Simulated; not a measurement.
Species: the rutherfordium ion Rf+. Configuration: [Rn] 5f14 6d1 7s2.

Method: scalar-relativistic Kohn-Sham, AM05, spin-polarised, spherical densities, finite nucleus; open shells are filled with parallel spins first (spin-orbit coupling, left out, can overturn this in heavy ions); Fermi nuclear charge, rms radius 5.95 fm (estimated from 0.836 A^(1/3) + 0.57 fm); computed with a radial shooting solver on a logarithmic mesh with Libxc functionals.

Energy parts (eV):
| part | energy |
|---|---|
| total | -1046102.77 |
| kinetic | 1307931.15 |
| electron-nucleus | -2719318.26 |
| Hartree | 380944.33 |
| exchange-correlation | -15659.99 |

Orbitals (lengths in bohr, moments of r in powers of bohr; r(max) is where P^2 peaks):
| orbital | occ. | eigenvalue (eV) | <r^2> | r(max) |
|---|---|---|---|---|
| 1s up | 1 | -157547.9 | 0.0001813 | 0.006358 |
| 1s down | 1 | -157547.9 | 0.0001813 | 0.006358 |
| 2s up | 1 | -30968.36 | 0.002663 | 0.03950 |
| 2s down | 1 | -30968.34 | 0.002663 | 0.03950 |
| 2p up | 3 | -24414.04 | 0.002578 | 0.03522 |
| 2p down | 3 | -24414.03 | 0.002578 | 0.03522 |
| 3s up | 1 | -8121.190 | 0.01715 | 0.1130 |
| 3s down | 1 | -8121.187 | 0.01715 | 0.1130 |
| 3p up | 3 | -6350.037 | 0.01950 | 0.1191 |
| 3p down | 3 | -6350.033 | 0.01950 | 0.1191 |
| 3d up | 5 | -5097.625 | 0.01646 | 0.09803 |
| 3d down | 5 | -5097.616 | 0.01646 | 0.09803 |
| 4s up | 1 | -2218.292 | 0.07726 | 0.2504 |
| 4s down | 1 | -2218.282 | 0.07726 | 0.2504 |
| 4p up | 3 | -1642.903 | 0.09397 | 0.2741 |
| 4p down | 3 | -1642.893 | 0.09397 | 0.2741 |
| 4d up | 5 | -1165.816 | 0.1013 | 0.2765 |
| 4d down | 5 | -1165.804 | 0.1013 | 0.2765 |
| 4f up | 7 | -695.6463 | 0.09409 | 0.2348 |
| 4f down | 7 | -695.6357 | 0.09409 | 0.2348 |
| 5s up | 1 | -532.0488 | 0.3082 | 0.5049 |
| 5s down | 1 | -532.0265 | 0.3082 | 0.5049 |
| 5p up | 3 | -344.6230 | 0.4037 | 0.5694 |
| 5p down | 3 | -344.6058 | 0.4037 | 0.5694 |
| 5d up | 5 | -177.7524 | 0.5377 | 0.6318 |
| 5d down | 5 | -177.7353 | 0.5375 | 0.6318 |
| 5f up | 7 | -25.9706 | 1.068 | 0.7421 |
| 5f down | 7 | -25.8703 | 1.059 | 0.7419 |
| 6s up | 1 | -85.8298 | 1.454 | 1.046 |
| 6s down | 1 | -85.6599 | 1.449 | 1.045 |
| 6p up | 3 | -42.0134 | 2.383 | 1.281 |
| 6p down | 3 | -41.6251 | 2.365 | 1.279 |
| 6d up | 1 | -9.6958 | 6.905 | 1.879 |
| 6d down | 0 | -9.0675 | 7.097 | 1.868 |
| 7s up | 1 | -12.7264 | 10.09 | 2.636 |
| 7s down | 1 | -12.1305 | 10.40 | 2.655 |
| 7p up | 0 | -6.4001 | 20.06 | 3.653 |
| 7p down | 0 | -6.1084 | 21.09 | 3.727 |

The highest occupied level is 6d up at -9.696 eV. For comparison, the ionisation energy in NIST's Atomic Spectra Database is 14.35 eV (theoretical). In exact Kohn-Sham theory the highest level is minus the ionisation energy, but local and semilocal functionals leave it too shallow, through self-interaction and a potential that decays too fast; potentials with the right tail come closer. Summed over all electrons, <r^2> = 71.24 bohr^2, which gives a Langevin (diamagnetic) susceptibility term of -56.4 x 10^-6 cm^3/mol. Spin moment in Bohr magnetons: 1.

The run behind this took 0.47 s (wall time) on one thread (processor not recorded).
